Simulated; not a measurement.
Relaxations of different proposals for one formula. [SiH2Cl2]+. Multiplicity 2 throughout.

Atoms are numbered as in this geometry, which each start damages in one way:

```xyz
5

Si    -0.0046    -0.1393     0.0055
Cl     1.6743     0.9648    -0.0021
Cl    -1.6077     1.0691    -0.0789
H     -0.0577    -0.8983     1.2453
H     -0.0043    -0.9963    -1.1699
```
Charge +1, spin multiplicity 2.

Calculation: r2SCAN0/def2-TZVP, unrestricted as run.

```csv
,start,first stationary point,final structure,point group,ΔE (kcal/mol)
A,bond Si1-H4 stretched by 1.4 A,first-order saddle (Cs; mode on H; against the end: sorted bond angles differing by up to 10°),same bonds,C1,0.0
B,all coordinates scaled by 0.88,minimum,"same bonds; against F: H–Si 1.56 against 1.47/1.65 Å; sorted bond angles differing by up to 29°, perhaps another electronic state",C2v,0.9
C,positions of Si1 and Cl3 exchanged,minimum,"complex of ClHSi + ClH (closest contact Cl···H 1.8 Å, total charge +1)",Cs,33.7
D,"every atom displaced at random, sigma 0.10 A",minimum,same bonds,C1,0.0
E,bond Si1-Cl3 stretched by 0.5 A,minimum,"same bonds; against F: H–Si 1.56 against 1.47/1.65 Å; sorted bond angles differing by up to 29°, perhaps another electronic state",C2v,0.9
F,"every atom displaced at random, sigma 0.20 A",minimum,same bonds,C1,0.0
G,"every atom displaced at random, sigma 0.40 A",first-order saddle (Cs; mode on H; against the end: sorted bond angles differing by up to 10°),same bonds,C1,0.0
```

A symmetric start tends to keep its symmetry and may stop on a saddle point; such points were followed down their imaginary modes. ΔE is the electronic energy of the final structure above the lowest one found. Bonds are judged by distance (1.2 times the sum of covalent radii, 1.32 for bridging hydrogen, 1.5 where pieces are held stiffly; atoms across a flat four-ring of two O, N, S or halogen bridges, and doubly bridged s-block atoms, are not joined). An optimiser finds the nearest stationary point, so a lower structure may exist.
C: Which piece holds the charge and spin is not read from the run.
